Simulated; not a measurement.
Values are calculated unless marked as measured or tabulated.
Be3+, 1 electrons, occupied as 1s1. Code: a radial shooting solver on a logarithmic mesh with Libxc functionals. Model: scalar-relativistic Kohn-Sham, B86b exchange with PBE correlation, spin-polarised, spherical densities, finite nucleus; open shells are filled with parallel spins first; Fermi nuclear charge, rms radius 2.519 fm.

Normalised radial functions P(r) = r R(r), r in bohr:

```
   r/bohr * 1s up (the largest magnitude, 1.47, reaches the edge; | marks zero)
  0.02691 |              *
  0.03133 |                *
  0.03618 |                  *
  0.04212 |                    *
  0.04904 |                       *
  0.05709 |                          *
  0.06646 |                              *
  0.07737 |                                 *
  0.09007 |                                     *
   0.1049 |                                        *
   0.1221 |                                            *
   0.1421 |                                               *
   0.1654 |                                                  *
   0.1926 |                                                    *
   0.2224 |                                                      *
    0.259 |                                                      *
   0.3015 |                                                     *
   0.3509 |                                                   *
   0.4086 |                                               *
   0.4756 |                                         *
   0.5537 |                                   *
   0.6446 |                            *
   0.7504 |                      *
   0.8736 |               *
    1.017 |          *
    1.184 |      *
    1.378 |   *
```

1s up: eigenvalue -192.84 eV, 0 radial nodes, <r> = 0.377 bohr, 90 % of the charge inside 0.672 bohr.

The run behind this took 0.05 s (wall time) on one thread (processor not recorded).
